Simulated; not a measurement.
F2La, doublet, geometry from GFN2-xTB (such geometries of metal compounds can be far from the true shape) (the multiplicity is a formal guess) (core potentials on La); the program with WB97X/def2-SVP.

Starting point, a job that works:

Input for the program:
Input:
```yaml
crystal:
  periodic: [false, false, false]
  atoms:
    - {symbol: La, position_ang: [0.35119851, 0.23883053, 0.07480380]}
    - {symbol: F, position_ang: [-1.58633943, 0.28362235, -1.33070388]}
    - {symbol: F, position_ang: [-0.63791783, -1.79621569, 0.85694648]}
basis:
  gaussian:
    orbitals: def2-SVP
hamiltonian:
  xc: {name: wB97X}
magnetization: {spin_polarized: true, initial_magnetization: 1}
```

It converges to -231.12900 Eh.

Edit:
```diff
 crystal:
-  periodic: [false, false, false]
   atoms:
```

Predict the outcome of the edited job.

periodic was left out. The program stops before any SCF cycle: `Error: YAML parse error: error: line 2 column 3: crystal: missing field 'lattice' (a structure is typed as 'lattice' and 'atoms', a molecule's as 'atoms' in Å alone, or read from a run's directory, 'checkpoint')`.

Edit:
```diff
   xc: {name: wB97X}
-magnetization: {spin_polarized: true, initial_magnetization: 1}
+magnetization: {spin_polarized: true, initial_magnetization: 2}
```

What happens when this is run?

initial_magnetization was given the multiplicity, not the unpaired electrons. The program stops before any SCF cycle: `Error: a molecule whose nuclei and cores have a total charge of 29 cannot have a net charge of 0 together with 2 unpaired electrons`.

Edit:
```diff
 magnetization: {spin_polarized: true, initial_magnetization: 1}
+scf:
+  occupations: {method: fixed}
```

What happens when this is run?

A plane-wave key was typed in a Gaussian-basis run. The program stops before any SCF cycle: `Error: invalid value for 'basis.gaussian': such a run doesn't read scf.occupations; remove what it names`.

Edit:
```diff
   xc: {name: wB97X}
-magnetization: {spin_polarized: true, initial_magnetization: 1}
+magnetization: {spin_polarized: true, initial_magnetization: 3}
```

What does the program do after this edit?

3 unpaired electrons were typed, another state of the same parity. The run ends without an error, but with the wrong result: -230.91137 Eh against -231.12900 Eh for the correct input (136.6 kcal/mol). Signs: <S^2> 3.77 in place of 0.75.
